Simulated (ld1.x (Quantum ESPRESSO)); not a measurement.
ytterbium: ultrasoft pseudisation with PBEsol, scalar-relativistic reference atom.

- Element: ytterbium
- Generator: ld1.x (Quantum ESPRESSO) 7.5
- Type: ultrasoft
- Functional: PBEsol
- Relativity: scalar-relativistic
- Frozen core: [Kr] 4d10
- Valence charge: 24
- Reference configuration: 4f14 5s2 5p6 5d1 6s1 6p0
- Partial waves: 5s (bound): rcut 1.85, rcutus 2.05 bohr; 6s (bound): rcut 1.85, rcutus 2.05 bohr; 5p (bound): rcut 1.95, rcutus 2.25 bohr; 6p (bound, empty): rcut 1.95, rcutus 2.25 bohr; 5d (bound): rcut 3.35, rcutus 4.25 bohr; 5d channel at 0.85 Ry: rcut 3.35, rcutus 4.25 bohr; 4f (bound): rcut 0.85, rcutus 1.05 bohr; 4f channel at 1.6 Ry: rcut 0.85, rcutus 1.05 bohr
- Local potential: all-electron potential smoothed inside 1.30 bohr (lloc = -2)
- Core correction: none
- Augmentation charge: PSQ, radius 0.70 bohr

All-electron outer shells of the reference configuration (PBEsol, scalar-relativistic, ld1.x):

```tsv
shell	level (eV)	outermost node (bohr)	outermost maximum (bohr)
4p	-337.69	0.26	0.48
4d	-177.57	0.24	0.49
5s	-54.65	0.58	1.07
5p	-27.19	0.62	1.24
6s	-3.98	1.47	3.28
4f	-2.80	–	0.49
6p	-1.24	1.82	4.78
5d	-0.70	0.70	2.17
```

**Question.** Does the generator finish with these settings?

**Answer.** Yes, a potential is produced and its reference levels are reproduced.

**Question.** Is the overlap operator S = 1 + Σ q|β⟩⟨β| positive definite (Bessel basis up to 400 Ry)?

**Answer.** No: its lowest eigenvalue is -0.043, in the p channel, so the generalised eigenproblem breaks down once the basis is large enough.

**Question.** Tests: 4f14 5s2 5p6 5d0 6s2 6p0; 4f14 5s2 5p6 5d0 6s1 6p0; 4f14 5s2 5p6 5d0 6s0 6p0; 4f13 5s2 5p6 5d0 6s2 6p0; 4f14 5s2 5p6 5d0 6s0 6p2; 4f14 5s2 5p6 5d0.5 6s1.5 6p0; 4f14 5s2 5p6 5d0 6s1 6p1. Which has the largest error in its energy relative to the reference configuration, and how large is it?

**Answer.** 4f13 5s2 5p6 5d0 6s2 6p0, with +99 meV (all-electron minus pseudo) on +7.21 eV.

The ghost test of this file was not conclusive. Its overlap operator is not positive definite in a basis up to 400 Ry (lowest eigenvalue p -0.04), so the file is unfit for use: the generalised eigenproblem breaks down once the basis is large enough, and its test numbers describe a broken file.

Timing: the calculation behind this took 4.3 s of wall time on one thread (processor not recorded).
